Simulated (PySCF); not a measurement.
Screening by computed properties: pick the candidate that meets the target.

Each SMILES stands for a single optimised conformer of the isolated species, non-relativistic unless stated; the electronic structure was computed with PySCF and density fitting.

Dipoles, sizes and rotational constants follow the conformer. The torsions of the flexible species, by atom-mapped SMILES:
- `[CH:1]#[C:2][CH2:3][C+:4]([CH3:5])[C:6]#[C:7][CH3:8]`: C2–C3–C4–C5 -1°
- `[CH:1]#[C:2][C@@H:3]([F:4])[C:5]([F:6])([F:7])[CH2:8][SH:9]`: C2–C3–C5–F6 -178°, C3–C5–C8–S9 58°, H–S9–C8–C5 64°
- `[CH3:1][CH2:2][PH:3][C:4](=[O:5])[O:6][CH3:7]`: C1–C2–P3–C4 84°, C2–P3–C4–O5 -32°, P3–C4–O6–C7 176°
- `[F:1][C:2]([F:3])([Cl:4])[C:5]([Cl:6])([Cl:7])[Cl:8]`: F1–C2–C5–Cl6 -59°

Problem. Wanted: static isotropic polarisability above 83 au (B3LYP/def2-SVPD) and HOMO energy below -8 eV (B3LYP/def2-SVPD), at GFN2-xTB geometries. Which candidate meets both?
A. `N#CC1(F)C(F)=C1F`
B. `C#CC[C+](C)C#CC`
C. `CCPC(=O)OC`
D. `FC(F)(Cl)C(Cl)(Cl)Cl`
E. `C#C[C@@H](F)C(F)(F)CS`

Solution. B. Computed values:
```
              species  static isotropic polarisability  HOMO energy
     N#CC1(F)C(F)=C1F                          50.2 au     -9.13 eV
C#C[C@@H](F)C(F)(F)CS                          80.0 au     -7.32 eV
 FC(F)(Cl)C(Cl)(Cl)Cl                          81.7 au     -8.97 eV
           CCPC(=O)OC                          84.3 au     -7.04 eV
      C#CC[C+](C)C#CC                         103.1 au    -11.72 eV
```

Problem. Wanted: HOMO–LUMO gap below 6.6 eV (B3LYP/def2-SVPD) and lowest singlet excitation below 4 eV (TDDFT B3LYP/def2-SVPD), at GFN2-xTB geometries. Which candidate meets both?
A. `CCPC(=O)OC`
B. `C#C[C@@H](F)C(F)(F)CS`
C. `N#CC1(F)C(F)=C1F`
D. `FC(F)(Cl)C(Cl)(Cl)Cl`
E. `C#CC[C+](C)C#CC`

Solution. E. Computed values:
```
              species  HOMO–LUMO gap  lowest singlet excitation
      C#CC[C+](C)C#CC        3.08 eV                    2.31 eV
           CCPC(=O)OC        6.56 eV                    5.43 eV
C#C[C@@H](F)C(F)(F)CS        6.67 eV                    5.73 eV
 FC(F)(Cl)C(Cl)(Cl)Cl        7.43 eV                    6.22 eV
     N#CC1(F)C(F)=C1F        7.94 eV                    6.89 eV
```

Time and hardware: 5 timed runs behind this (TDDFT B3LYP/def2-SVPD; inputs of 8 to 17 atoms) took 31 to 98 s of wall time each (median 41 s), on one thread of Arm Neoverse N1 or Arm Neoverse V1 (where recorded). Some hosts were shared with other jobs, which can slow a run.
